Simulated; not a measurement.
Reactions of `O=C[SiH2][SiH3]`.

Computed with an electronic-structure code on PBE0-D4/def2-TZVP structures; ΔE is electronic, products minus reactants. CBS: MP2 limit from def2 TZ/QZ plus the TZ coupled-cluster correction, frozen cores. This one scheme is used for every species. Functionals use def2-TZVPP. def2 core potentials past Kr. For Sb, Sn outer-core shells are correlated without core-valence functions, which leaves a few kJ/mol of doubt a bond. One conformer a species, not always the lowest.

```json
{"reaction": "`O=C[SiH2][SiH3]` + `CBOC(C)=O` → `CBO[SiH2][SiH3]` + `CC(=O)C=O`", "PBE-D4 (kJ/mol)": "-71", "CCSD(T)/CBS(def2) (kJ/mol)": "-92"}
{"reaction": "`O=C[SiH2][SiH3]` + `CO[SiH](C)S` → `C[SiH](S)O[SiH3]` + `C[SiH2]C=O`", "PBE-D4 (kJ/mol)": "-171", "CCSD(T)/CBS(def2) (kJ/mol)": "-203"}
{"reaction": "`O=C[SiH2][SiH3]` + `[OH][SnH3]` → `O=C[O][SnH3]` + `[SiH3][SiH3]`", "PBE-D4 (kJ/mol)": "-95", "CCSD(T)/CBS(def2) (kJ/mol)": "-89"}
{"reaction": "`O=C[SiH2][SiH3]` + `NCBO` → `N[SiH2]C=O` + `OBC[SiH3]`", "PBE-D4 (kJ/mol)": "-106", "CCSD(T)/CBS(def2) (kJ/mol)": "-133"}
{"reaction": "`O=C[SiH2][SiH3]` + `[SiH3][O][SbH2]` → `O=C[SiH2]O[SiH3]` + `[SiH3][SbH2]`", "PBE-D4 (kJ/mol)": "-121", "CCSD(T)/CBS(def2) (kJ/mol)": "-140"}
{"reaction": "`O=C[SiH2][SiH3]` + `OCBF` → `O=C[SiH2]F` + `OCB[SiH3]`", "PBE-D4 (kJ/mol)": "57", "CCSD(T)/CBS(def2) (kJ/mol)": "39"}
```

Largest T1 diagnostic: 0.017, for `O=C[O][SnH3]`.

Wall times of runs on species here (6 to 14 atoms): PBE-D4/def2-TZVPP single point (19 runs), 0.8 to 9 s each on 2 to 4 threads, plus one NVIDIA H100 GPU for one of the runs; PBE0-D4/def2-TZVP vibrational analysis (14 runs), 20 s to 4.1 min each on 2 to 4 threads. They ran on various AMD EPYC, Arm Neoverse and Intel Xeon processors (where recorded). Some hosts and some GPUs were shared, and the program was a development build.
